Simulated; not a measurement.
The gradient vanishes at this geometry of [GeH4]+.

```xyz
5

Ge     0.0000     0.0000     0.0000
H      1.4657     0.0000     0.5555
H      0.0000     1.4657    -0.5555
H     -1.4657     0.0000     0.5555
H      0.0000    -1.4657    -0.5555
```
Charge +1, spin multiplicity 2.

Task: A frequency calculation with Hartree-Fock/def2-TZVP, unrestricted follows. What does it show?

Result: Saddle of order 2, 1946i, 1946i cm⁻¹. Vibrational wavenumbers (cm⁻¹): 1946i, 1946i, 671, 754, 914, 1631 (the lowest ones). The lowest imaginary mode moves mainly H3, H5, H4, H2. Stepping along the imaginary modes and relaxing lowers the energy by 74.0 kJ/mol: the bonds are kept, in a shape that is four-coordinate with largest angles of 125° and 114° (that point against this one: Ge–H 1.51/1.64 against 1.57 Å; sorted bond angles differing by up to 39°, perhaps another electronic state), and the point group is then C2v (first-order saddle, 285i cm⁻¹). Further pushes lead 28.02 kJ/mol lower still, to a minimum (one Ge–H bond broken, leaving a GeH3···H complex; C3v). Another start of this set ends 68.5 kJ/mol lower than the final point (GeH2 + H2, closest contact Ge···H 2.13 Å; Cs). At the final point <S²> = 0.75.
